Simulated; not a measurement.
Species: Bk LXXXI. Configuration: [Ne] 3s2 3p5. All-electron calculation, scalar-relativistic Kohn-Sham, PBEsol, spin-polarised, spherical densities, finite nucleus; open shells are filled with parallel spins first (spin-orbit coupling, left out, can overturn this in heavy ions); Fermi nuclear charge, rms radius 5.82 fm (estimated from 0.836 A^(1/3) + 0.57 fm). Program: a radial shooting solver on a logarithmic mesh with Libxc functionals.

Radial electron density D(r) = 4 pi r^2 rho(r):

r (bohr)  D(r) (e/bohr)  spin D(r)
0.001088          32.27   0.000588
0.001217          36.89   0.000967
0.001351          41.65    0.00148
0.001499          46.87    0.00220
0.001676          53.04    0.00333
0.00186           59.27    0.00481
0.002081          66.48    0.00706
0.002309          73.62     0.0100
0.002562          81.11     0.0141
0.002865          89.47     0.0202
0.003179          97.39     0.0282
0.003528          105.3     0.0390
0.003946          113.6     0.0551
0.004378          120.8     0.0755
0.004858          127.3      0.103
0.005434          133.3      0.143
0.006029          137.6      0.193
0.00669           140.5      0.258
0.007483          141.8      0.351
0.008303          141.3      0.463
0.009213          139.3      0.606
0.01031           135.7      0.799
0.01143           131.4       1.02
0.01269           127.1       1.29
0.01419           123.1       1.62
0.01575           121.1       1.98
0.01761           121.7       2.39
0.01954           125.4       2.78
0.02169           132.2       3.14
0.02426           142.5       3.45
0.02691           153.6       3.60
0.02986           164.3       3.58
0.0334            172.8       3.31
0.03706           175.4       2.81
0.04113           171.3       2.11
0.046             158.7       1.24
0.05104           140.6      0.496
0.05664           118.8     0.0409
0.06335           95.65      0.122
0.07029           78.35      0.894
0.07799           67.81       2.35
0.08724           64.52       4.49
0.0968            66.85       6.60
0.1074            70.55       8.34
0.1201            71.51       9.31
0.1333            66.88       9.12
0.1491            55.79       7.84
0.1654            42.05       6.03
0.1836            28.10       4.10
0.2053            15.74       2.34
0.2278            7.938       1.20
0.2528            3.436      0.530
0.2828            1.157      0.182
0.3138           0.3478     0.0557
0.3482          0.08538     0.0139
0.3894          0.01466    0.00244
0.4321         0.002209   0.000374

D(r) has 3 maxima, at r = 0.00766, 0.0368, 0.116 bohr, and minima at 0.0164, 0.0865 bohr, inside which lie 1.87, 10.41 electrons.

Timing: the run behind this took 0.12 s of wall time on one thread (processor not recorded).
